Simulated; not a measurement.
System: 1-iodocyclopenta-1,3-diene, C5H5I, charge 0, multiplicity 1. 
Structure (B3LYP-D3(BJ)/def2-TZVP minimum search):
SMILES: C1=CCC(I)=C1
```xyz
11

I      1.3205     0.1347     0.0800
C     -0.7513    -0.0123    -0.0640
C     -1.6083     0.9583    -0.4204
C     -2.9665     0.4098    -0.3848
C     -2.9260    -0.8799    -0.0100
C     -1.4988    -1.2801     0.2336
H     -1.3539     1.9721    -0.6893
H     -3.8535     0.9773    -0.6279
H     -3.7653    -1.5484     0.1069
H     -1.1788    -2.1002    -0.4174
H     -1.3298    -1.6169     1.2616
```

Property: atomisation energy (electronic, to ground-state atoms), in kcal/mol. Valence correlation only, unless marked. UHF or UKS for open shells. Spin-orbit coupling is left out. Frozen are the shells of the preceding noble gas and the d and f shells that filled before the atom's block. In def2 rows, elements after Kr have scalar-relativistic effective core potentials. The coupled-cluster limit lacks core correlation, which all-electron functionals hold. CBS marks a two-point X^-3 extrapolation of the correlation energy; Hartree-Fock from the larger set.

The Hartree-Fock reference is unstable (checked in the largest basis), which strains HF and MP2. 

```
level                                        program  atomisation energy (kcal/mol)
------------------------------------  --------------  -----------------------------
BLYP-D3(BJ)/def2-TZVPD               unnamed + dftd3                         1135.7
SCS-MP2/def2-QZVPPD                          unnamed                         1139.2
CCSD(T)/CBS(def2-TZVPPD,def2-QZVPPD)         unnamed                              ?
```

Question: Some entries are withheld; supply them.

Answer: 
- CCSD(T)/CBS(def2-TZVPPD,def2-QZVPPD), atomisation energy (kcal/mol): 1132.6
